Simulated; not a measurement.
`[CH3][Cd][CH3]` + `C[O][In]([NH2])[SH]` → `[CH3][Cd][NH2]` + `C[O][In]([CH3])[SH]`  (redistribution)

Computed with an electronic-structure code on PBE0-D4/def2-TZVP structures; ΔE is electronic, products minus reactants. CCSD(T)/CBS is the MP2 limit (def2-TZVPP, def2-QZVPP) plus CCSD(T) − MP2 in def2-TZVPP, frozen cores. Elements past krypton have def2 core potentials. For Cd, In outer-core shells are correlated without core-valence functions, which leaves a few kJ/mol of doubt a bond. Each species was taken in one conformer, which may not be the lowest.

`[CH3][Cd][CH3]`:

Cartesian coordinates in Å:
```
C 1.087 1.162 -1.391
Cd 0.000 0.000 0.000
C -1.087 -1.162 1.391
H 0.518 1.288 -2.315
H 2.036 0.681 -1.636
H 1.300 2.152 -0.982
H -2.033 -1.493 0.959
H -0.516 -2.046 1.683
H -1.304 -0.582 2.290
```

`C[O][In]([NH2])[SH]`:

```xyz
11

C    -1.328   -1.493    0.263
O    -1.136   -0.106    0.299
In    0.608    0.726   -0.147
N     0.623    2.733   -0.198
S     2.385   -0.728   -0.760
H    -2.362   -1.711    0.552
H    -0.674   -2.035    0.961
H    -1.173   -1.920   -0.739
H    -0.081    3.177    0.375
H     1.513    3.180   -0.033
H     1.624   -1.821   -0.573
```

`[CH3][Cd][NH2]`:

```xyz
8

C    -1.217   -0.847    0.972
Cd    0.187    0.186   -0.190
N     1.425    1.283   -1.346
H    -1.478   -0.262    1.855
H    -0.813   -1.807    1.296
H    -2.126   -1.027    0.395
H     1.816    0.779   -2.133
H     2.206    1.694   -0.849
```

`C[O][In]([CH3])[SH]`:

Cartesian coordinates in Å:
```
C -0.841 0.079 1.899
O -0.905 -0.815 0.825
In 0.069 -0.541 -0.888
C 1.315 1.169 -1.175
S -0.465 -2.370 -2.302
H -0.165 0.932 1.732
H -0.492 -0.436 2.804
H -1.834 0.492 2.117
H 1.931 1.040 -2.063
H 1.954 1.301 -0.302
H 0.690 2.054 -1.293
H -1.257 -2.906 -1.356
```

```csv
species,CCSD(T)/CBS(def2) energy (Eh)
`[CH3][Cd][CH3]`,-247.41301
`C[O][In]([NH2])[SH]`,-759.17458
`[CH3][Cd][NH2]`,-263.46724
`C[O][In]([CH3])[SH]`,-743.11916
```

Q: Work out ΔE.

A: ΔE = (-263.46724) + (-743.11916) − (-247.41301) − (-759.17458) = 0.00119 Eh = +0.03 eV.

Largest T1 diagnostic among the species: 0.015.

Leaving LDA and LC-ωPBE aside and taking each functional with its dispersion term where it has one, the values, not all of them listed here, spread over 0.03 eV, from BLYP-D4 to PBE-QIDH. From BLYP to BHLYP (50 % exact exchange), in def2-TZVPP and without D4, ΔE moves by +0.03 eV.

Wall-clock times of runs on species here (8 to 12 atoms): BLYP-D4/def2-TZVPP single point (4 runs), 0.85 to 6 s each on 2 to 4 threads, plus one NVIDIA H100 GPU for one of the runs; PBE0-D4/def2-TZVPP single point (4 runs), 1.1 to 8.5 s each on 2 to 4 threads, plus one NVIDIA H100 GPU for one of the runs; PBE0-D4/def2-TZVP relaxation (4 runs), 8.5 s to 4 min each on 2 to 4 threads, plus one NVIDIA H100 GPU for one of the runs; PBE0-D4/def2-TZVP vibrational analysis (4 runs), 32 s to 6.7 min each on 2 to 4 threads, plus one NVIDIA H100 GPU for one of the runs. The processor was AMD EPYC 7R13 (where recorded). Some hosts and some GPUs were shared, and the program was a development build.
